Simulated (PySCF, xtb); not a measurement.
B(CCH)(Cl)(F) (C2HBClF), SMILES C#CB(F)Cl.

GFN2-xTB (xtb) at its own geometry gives an orbital gap of 4.08 eV and a dipole moment of 2.07 D.

Geometry optimised at PBE-D3(BJ)/def2-SVP.

### Question
What does PBE0/def2-TZVP in PySCF give? (The exact figures need the calculation; the answer reports its results.)

### Answer
gap 6.65 eV (levels -8.70 and -2.05 eV), dipole 1.96 D.
